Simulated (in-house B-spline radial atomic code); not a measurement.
Successive ionisation energies of polonium; each step leads to the configuration of the next row (after the last: [Kr] 4d10 4f14). NIST's values go from ground level to ground level; the uncertainty of those that are theory runs from under 0.1 % in few-electron ions to several per cent in heavy many-electron ones. Computed with a B-spline radial code for spherical atoms: non-relativistic Hartree-Fock, average of the configuration, point nuclei.

This level leaves out relativity, spin-orbit splitting included, which matters for heavy ions.

```
  ion           configuration  ionisation energy (eV)  tabulated value (eV)    tabulated kind  computed minus tabulated (eV)  highest orbital  largest mean radius (bohr)
Po18+  [Kr] 4d10 4f14 5s2 5p4                   451.4                   473  tabulated theory                          -21.6               5p                     0.86266
Po19+  [Kr] 4d10 4f14 5s2 5p3                   477.7                   502  tabulated theory                          -24.3               5p                     0.85484
Po20+  [Kr] 4d10 4f14 5s2 5p2                   504.4                   560  tabulated theory                          -55.6               5p                     0.84725
Po21+  [Kr] 4d10 4f14 5s2 5p1                   531.4                   590  tabulated theory                          -58.6               5p                     0.83987
Po22+      [Kr] 4d10 4f14 5s2                   597.5                   670  tabulated theory                          -72.5               5s                     0.80934
Po23+      [Kr] 4d10 4f14 5s1                   627.2                   700  tabulated theory                          -72.8               5s                     0.80254
```

Time and hardware: 7 timed runs behind this took 0.06 to 0.12 s of wall time each (median 0.07 s), on one thread (processor not recorded).
